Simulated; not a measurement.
**What each rung costs, and what it gives**

Saddle point of CH₄Cl₂Si, singlet (CH₄Cl₂Si ([CH3][SiH]([Cl])[Cl]) → CH₃ClSi ([CH2][SiH][Cl]) + HCl; bonds formed: Cl2–H4; bonds broken: Si1–Cl2, C3–H4), PBE0-D4/def2-TZVP structure:

```csv
atom,x (Å),y (Å),z (Å)
Si1,-0.5647,0.6483,0.3091
Cl2,-0.9796,-1.9783,-0.7583
C3,1.0527,0.2813,-0.1134
H4,0.1488,-1.1143,-0.5546
H5,-1.5657,1.2362,-0.5929
Cl6,-1.3149,0.3310,2.1492
H7,1.4440,0.6429,-1.0588
H8,1.7794,-0.0471,0.6197
```

Barriers are electronic and count from the start structure reached by relaxing down the imaginary mode.

Computed with an electronic-structure code (basis: as named in each row); correlated methods freeze the cores. B3LYP uses VWN-RPA correlation. Extrapolation: Hartree–Fock as exp(−7.88 √X), correlation as X^−2.97.

Times are rough, for one single point on 4 threads of a shared host (Intel Xeon Platinum 8375C).

The estimate by CCSD(T) at an estimated basis limit (MP2 extrapolated from triple and quadruple zeta, plus CCSD(T) − MP2 in triple zeta) is 356.5 kJ/mol.

```csv
method,basis,time (s),barrier (kJ/mol),method less estimate
HF,STO-3G,under 1,591.2,234.7
PBE-D4,STO-3G,under 1,427.3,70.8
SPW92,def2-SVP,under 1,310.2,-46.2
PBE-D4,def2-SVP,under 1,314.5,-41.9
B3LYP-D4,6-31G,under 1,324.7,-31.7
PBE0-D4,def2-SVP,under 1,343.9,-12.6
SPW92,def2-TZVPP,1,309.3,-47.2
PBE-D4,def2-TZVPP,1,314.9,-41.6
BLYP-D4,def2-TZVPP,1,312.6,-43.9
B3LYP-D4,def2-TZVPP,2,337.1,-19.3
BHLYP-D4,def2-TZVPP,2,369.5,13.0
CCSD(T),def2-SVP,2,361.2,4.8
r2SCAN-D4,def2-TZVPP,2,338.6,-17.8
PBE0-D4,def2-TZVPP,2,343.5,-12.9
wB97M-V,def2-SVP,3,354.2,-2.2
CAM-B3LYP-D4,def2-TZVPP,3,353.7,-2.7
r2SCAN0-D4,def2-TZVPP,3,356.8,0.4
RPA on PBE,def2-TZVPP,3,348.6,-7.9
PBE-QIDH,def2-TZVPP,3,364.0,7.5
B2PLYP,def2-TZVPP,4,349.1,-7.3
B97M-V,def2-TZVPP,4,350.4,-6.1
wB97X-V,def2-TZVPP,5,365.2,8.8
wB97M-V,def2-TZVPP,5,354.6,-1.9
MP2,def2-QZVPP,13,356.2,-0.3
CCSD(T),def2-TZVPP,32,356.1,-0.4
```

All methods are single points on the PBE0-D4 structures.

The T1 diagnostic stays at or below 0.014.

Labels in which every atom is bracketed show which atoms are joined, not bond orders.
